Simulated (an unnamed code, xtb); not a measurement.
One start relaxed at several levels (xtb for GFN2-xTB, else the unnamed code in def2-TZVP; correlated levels with the program's default frozen cores; the unnamed code runs restricted): CH7NSi (intended: SMILES C[SiH2]N), positions of Si2 and N3 exchanged.

```xyz
10

C     -0.4432     1.1479    -0.7102
Si    -0.3982    -1.2257     1.1001
N      0.4975    -0.3806    -0.1974
H      0.1123     1.6703    -1.5158
H     -1.4471     0.8566    -1.0815
H     -0.5531     1.8242     0.1623
H      1.8279     0.0062     0.2954
H      0.6436    -1.2754    -1.3548
H      0.1845    -2.0451     1.3826
H     -0.4240    -0.5782     1.9193
```
Charge 0, spin multiplicity 1.

MP2 started from a stationary point reached with PBE0/def2-TZVP. Bonds are judged by distance (1.2 times the sum of covalent radii, 1.32 for bridging hydrogen, 1.5 where pieces are held stiffly; atoms across a flat four-ring of two O, N, S or halogen bridges, and doubly bridged s-block atoms, are not joined).

```json
[
 {"level": "GFN2-xTB", "first stationary point": "minimum", "lowering from it (kcal/mol)": "0.0", "final structure": "lost C–Si, Si–H, Si–H, N–H …; formed C–N, Si–H, Si–H, N–H … (bonds: 3 C–H, 1 C–N, 2 H–N, 2 H–Si, 1 N–Si)", "point group": "C1", "C–N bonds (Å)": "1.450", "N–Si bonds (Å)": "2.102", "C–H bonds (Å)": "1.088 to 1.094", "lowest mode (cm⁻¹)": "130", "rough cost (core-s, shared machine)": "-"},
 {"level": "PBE", "first stationary point": "minimum", "lowering from it (kcal/mol)": "0.0", "final structure": "lost C–Si, Si–H, Si–H, N–H …; formed C–N, Si–H, Si–H, N–H … (bonds: 3 C–H, 1 C–N, 2 H–N, 2 H–Si, 1 N–Si)", "point group": "C1", "C–N bonds (Å)": "1.480", "N–Si bonds (Å)": "2.043", "C–H bonds (Å)": "1.097 to 1.099", "lowest mode (cm⁻¹)": "124", "rough cost (core-s, shared machine)": "100"},
 {"level": "PBE0", "first stationary point": "minimum", "lowering from it (kcal/mol)": "0.0", "final structure": "lost C–Si, Si–H, Si–H, N–H …; formed C–N, Si–H, Si–H, N–H … (bonds: 3 C–H, 1 C–N, 2 H–N, 2 H–Si, 1 N–Si)", "point group": "C1", "C–N bonds (Å)": "1.468", "N–Si bonds (Å)": "2.016", "C–H bonds (Å)": "1.089 to 1.092", "lowest mode (cm⁻¹)": "134", "rough cost (core-s, shared machine)": "200"},
 {"level": "MP2", "first stationary point": "minimum", "lowering from it (kcal/mol)": "0.0", "final structure": "?", "point group": "C1", "C–N bonds (Å)": "?", "N–Si bonds (Å)": "?", "C–H bonds (Å)": "?", "lowest mode (cm⁻¹)": "?", "rough cost (core-s, shared machine)": "400 (from a pre-relaxed start)"}
]
```

Problem. Estimate the withheld MP2 entries.

Solution. 
- MP2, final structure: C[NH2+][SiH2-]
- MP2, C–N bonds (Å): 1.476
- MP2, N–Si bonds (Å): 2.014
- MP2, C–H bonds (Å): 1.088 to 1.090
- MP2, lowest mode (cm⁻¹): 146

GFN2-xTB: Another start of this set ends 60.2 kcal/mol lower at this level (the intended structure, SMILES C[SiH2]N; C1).
PBE: Another start of this set ends 49.2 kcal/mol lower at this level (the intended structure, SMILES C[SiH2]N; C1).
PBE0: Another start of this set ends 51.6 kcal/mol lower at this level (the intended structure, SMILES C[SiH2]N; C1).
MP2: Another start of this set ends 55.7 kcal/mol lower at this level (the intended structure, SMILES C[SiH2]N; C1).
